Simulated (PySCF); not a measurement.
Isomers of C7H14S, mass 130.082 u with the commonest isotopes. The calculation used PBE0-D3(BJ)/def2-SVP geometry optimisation, gas phase (PySCF 2.14.0). One conformer each, none proved a minimum here; rigid rotors.

Problem. Order these by rotational constant A, largest first.
A. `[CH2:1]=[C:2]([CH2:3][CH:4]([CH3:5])[CH3:6])[S:7][CH3:8]` with C1–C2–C3–C4 113°, C2–C3–C4–C5 177°, C1–C2–S7–C8 -1°
B. `[CH3:1]/[CH:2]=[CH:3]\[S:4][C:5]([CH3:6])([CH3:7])[CH3:8]` with C2–C3–S4–C5 -178°
C. `[CH3:1][C:2](=[S:3])[CH2:4][CH2:5][CH:6]([CH3:7])[CH3:8]` with C1–C2–C4–C5 -70°, C2–C4–C5–C6 -173°, C4–C5–C6–C7 -62°
D. `[CH2:1]=[C:2]([CH3:3])[CH2:4][CH2:5][S:6][CH2:7][CH3:8]` with C1–C2–C4–C5 110°, C2–C4–C5–S6 -176°, C4–C5–S6–C7 -65°, C5–S6–C7–C8 -62°

Solution. B (3411 MHz), C (3305 MHz), A (3040 MHz), D (2967 MHz).

Problem. Order these by out-of-plane moment Σ m c² = (Ia + Ib − Ic)/2, largest first.
A. `[CH2:1]=[C:2]([CH2:3][CH:4]([CH3:5])[CH3:6])[S:7][CH3:8]` with C1–C2–C3–C4 113°, C2–C3–C4–C5 177°, C1–C2–S7–C8 -1°
B. `[CH3:1][C:2](=[S:3])[CH2:4][CH2:5][CH:6]([CH3:7])[CH3:8]` with C1–C2–C4–C5 -70°, C2–C4–C5–C6 -173°, C4–C5–C6–C7 -62°
C. `[CH2:1]=[C:2]([CH3:3])[CH2:4][CH2:5][S:6][CH2:7][CH3:8]` with C1–C2–C4–C5 110°, C2–C4–C5–S6 -176°, C4–C5–S6–C7 -65°, C5–S6–C7–C8 -62°
D. `[CH3:1]/[CH:2]=[CH:3]\[S:4][C:5]([CH3:6])([CH3:7])[CH3:8]` with C2–C3–S4–C5 -178°
E. `[CH3:1][S:2][C@@H:3]1[CH2:4][C@H:5]1[CH:6]([CH3:7])[CH3:8]` with C1–S2–C3–C4 144°, C4–C5–C6–C7 153°

Solution. A (61.79 u·Å²), B (59.43 u·Å²), D (57.47 u·Å²), C (34.22 u·Å²), E (24.21 u·Å²).

Problem. Order these by dipole moment, smallest first.
A. `[CH3:1][C:2](=[S:3])[CH2:4][CH2:5][CH:6]([CH3:7])[CH3:8]` with C1–C2–C4–C5 -70°, C2–C4–C5–C6 -173°, C4–C5–C6–C7 -62°
B. `[CH2:1]=[C:2]([CH2:3][CH:4]([CH3:5])[CH3:6])[S:7][CH3:8]` with C1–C2–C3–C4 113°, C2–C3–C4–C5 177°, C1–C2–S7–C8 -1°
C. `[CH2:1]=[C:2]([CH3:3])[CH2:4][CH2:5][S:6][CH2:7][CH3:8]` with C1–C2–C4–C5 110°, C2–C4–C5–S6 -176°, C4–C5–S6–C7 -65°, C5–S6–C7–C8 -62°
D. `[CH3:1]/[CH:2]=[CH:3]\[S:4][C:5]([CH3:6])([CH3:7])[CH3:8]` with C2–C3–S4–C5 -178°

Solution. B (0.82 D), D (1.36 D), C (1.77 D), A (2.89 D).

```csv
SMILES,point group,Ia (u·Å²),Ib (u·Å²),Ic (u·Å²),κ,μa (D),μb (D),μc (D)
C=C(C)CCSCC,C1,170.31,630.52,732.39,-0.90,0.32,1.71,0.32
C=C(CC(C)C)SC,C1,166.27,554.26,596.94,-0.94,0.60,0.46,0.33
CS[C@@H]1C[C@H]1C(C)C,C1,172.31,518.11,642.00,-0.82,1.33,0.99,0.23
CC(=S)CCC(C)C,C1,152.90,737.08,771.13,-0.98,2.29,1.72,0.40
C/C=C\SC(C)(C)C,near Cs,148.16,562.04,595.26,-0.96,0.99,0.93,0.04
```

Time and hardware: 5 timed runs behind this (PBE0-D3(BJ)/def2-SVP geometry optimisation; inputs of 22 atoms) took 77 s to 3.1 min of wall time each (median 2.5 min), on one thread of various AMD EPYC, Arm Neoverse and Intel Xeon processors (where recorded). Some hosts were shared, so the times are rough.
